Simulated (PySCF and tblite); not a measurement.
Values are calculated unless marked as measured or tabulated.
C₆H₈OS, numbered as in [O:1]=[C:2]1[CH:3]=[C:4]([SH:5])[CH2:6][CH2:7][CH2:8]1.

Search: ETKDG and KDG, MMFF94s, GFN2-xTB, 90 starts; geometries at GFN2-xTB. Free energies are B3LYP-D3(BJ)/pcSseg-1 (IEF-PCM, acetonitrile) single points with GFN2-xTB rigid-rotor and vibrational terms (modes under about 100 cm⁻¹ blended into free rotors). Symmetry numbers and mirror images are counted. Conformers within 2.5 kcal/mol (GFN2-xTB free energy) were kept, 4 at most. GIAO shieldings: B3LYP/pcSseg-1 (IEF-PCM, acetonitrile). Shifts are against TMS (¹H), TMS (¹³C) at the same level. Programs: PySCF with density fitting and tblite.

Torsions listed: C6–C4–S5–H5. The 6-ring runs over atoms 2–3–4–6–7–8. Of a mirror pair one member is shown.

```json
{"conformer": "1", "shape": "6-ring envelope (ring torsions 2, 24, -53, 58, -32, 2°); -178°", "symmetry": "C1 (pair)", "E(GFN2) kcal/mol": "0.00", "E(DFT) kcal/mol": "0.00"}
{"conformer": "2", "shape": "6-ring envelope (ring torsions 2, 23, -52, 58, -33, 3°); 2°", "symmetry": "C1 (pair)", "E(GFN2) kcal/mol": "1.31", "E(DFT) kcal/mol": "0.27"}
```

**Question.** How much do the weights at 298.15 K and the averaged shift of C6 depend on how the conformers are weighted?

**Answer.** 
```json
{"weighting": "DFT energy with thermal terms, symmetry and mirror images (full scheme)", "1 (%)": "51", "2 (%)": "49", "δ (ppm)": "38.8", "rms dipole (D)": "5.71"}
{"weighting": "DFT energy with symmetry and mirror images", "1 (%)": "61", "2 (%)": "39", "δ (ppm)": "38.2", "rms dipole (D)": "5.49"}
{"weighting": "bare DFT energy", "1 (%)": "61", "2 (%)": "39", "δ (ppm)": "38.2", "rms dipole (D)": "5.49"}
{"weighting": "GFN2-xTB energy with symmetry and mirror images", "1 (%)": "90", "2 (%)": "10", "δ (ppm)": "36.5", "rms dipole (D)": "4.75"}
{"weighting": "GFN2-xTB free energy", "1 (%)": "86", "2 (%)": "14", "δ (ppm)": "36.7", "rms dipole (D)": "4.86"}
{"weighting": "leading conformer alone", "1 (%)": "100", "2 (%)": "0", "δ (ppm)": "35.9", "rms dipole (D)": "4.47"}
{"weighting": "equal weights", "1 (%)": "50", "2 (%)": "50", "δ (ppm)": "38.9", "rms dipole (D)": "5.74"}
{"weighting": "full scheme, search stopped after three starts", "1 (%)": "0", "2 (%)": "100", "δ (ppm)": "41.8", "rms dipole (D)": "6.78"}
```

The largest departure from the full scheme, 3.1 ppm, comes with: full scheme, search stopped after three starts.

The minima are those of GFN2-xTB; planar forms about aryl–S or allylic bonds may be saddles in DFT.

Timing: the calculation behind this (16 atoms in its input) needed 54 s of wall time on one thread of Arm Neoverse V2. The host was shared, so the time is rough.
